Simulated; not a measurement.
Cost and result for the atomization energy of CH2InNO (`O=C=[N][InH2]`) (6 atoms, 5 bonds).

Total charge 0; spin multiplicity 1. Correlated methods include outer-core shells of In, which these sets cover unevenly. In: def2 effective core potential. All single points use the PBE0-D4/def2-TZVP geometry. Program: an electronic-structure code. All runs use 4 threads of an Intel Xeon 6975P-C on a shared host. Times are those of one run each, without the atoms' runs, and a repeat can differ threefold. Electronic energies, without spin–orbit coupling; frozen cores. CCSD(T)/CBS adds CCSD(T) − MP2 in def2-TZVPP to the MP2 limit, and its time is that of the two runs behind it. T1 = 0.017. With those shells the extrapolation isn't a true limit. HSE06 is the plane-wave form, built on full-range PBE exchange.

CCSD(T)/CBS is a level of theory with its own doubt, some kJ/mol a heavy atom from the limit and from the frozen cores, so smaller differences don't rank the functionals.

| level | functions | wall time | atomization (kJ/mol) | difference from CCSD(T)/CBS | per bond |
| --- | --- | --- | --- | --- | --- |
| LDA (SPW92)/def2-TZVPP | 171 | 0.4 s | 2582.7 | 427.0 | 85.4 |
| revPBE-D4/def2-TZVPP | 171 | 0.6 s | 2181.3 | 25.6 | 5.1 |
| PBE0-D4/def2-TZVPP | 171 | 0.8 s | 2166.1 | 10.4 | 2.1 |
| HSE06-D4/def2-TZVPP | 171 | 1.1 s | 2168.2 | 12.5 | 2.5 |
| CAM-B3LYP-D4/def2-TZVPP | 171 | 1.1 s | 2174.2 | 18.5 | 3.7 |
| CCSD(T)/def2-SVP | 78 | 1.1 s | 2011.5 | -144.2 | -28.8 |
| r2SCAN-D4/def2-TZVPP (with forces) | 171 | 1.2 s | 2175.8 | 20.1 | 4.0 |
| r2SCANh-D4/def2-TZVPP | 171 | 1.2 s | 2142.2 | -13.5 | -2.7 |
| PBE-QIDH/def2-TZVPP | 171 | 1.6 s | 2134.8 | -20.9 | -4.2 |
| B97M-V/def2-TZVPP | 171 | 1.7 s | 2186.5 | 30.8 | 6.2 |
| MP2/def2-QZVPP | 313 | 3.8 s | 2203.7 | 48.0 | 9.6 |
| CCSD(T)/def2-TZVPP | 171 | 11 s | 2085.0 | -70.7 | -14.1 |
| CCSD(T)/CBS(def2) | – | 14 s | 2155.7 | 0.0 | 0.0 |

In def2-TZVPP, CCSD(T) changes the Hartree–Fock value by +720.2 kJ/mol (the triples alone add +61.6 kJ/mol) and MP2 changes it by +796.5 kJ/mol; breaking electron pairs costs correlation energy, which Hartree–Fock lacks. At CCSD(T), def2-SVP lies −144.2 kJ/mol from the extrapolated value and def2-TZVPP −70.7 kJ/mol: correlation converges slowly with the basis, and small sets miss more of it in the bonded molecule than in its fragments. Leaving LDA and LC-ωPBE aside and taking each functional with its dispersion term where it has one, the values, not all of them listed here, spread over 228.7 kJ/mol, from BHLYP-D4 to PBE-D4. LDA lies +330.7 kJ/mol from PBE without D4, its usual overbinding.

Spin–orbit coupling would lower the free In atoms strongly, and the atomization energy with them, by more than many differences here.
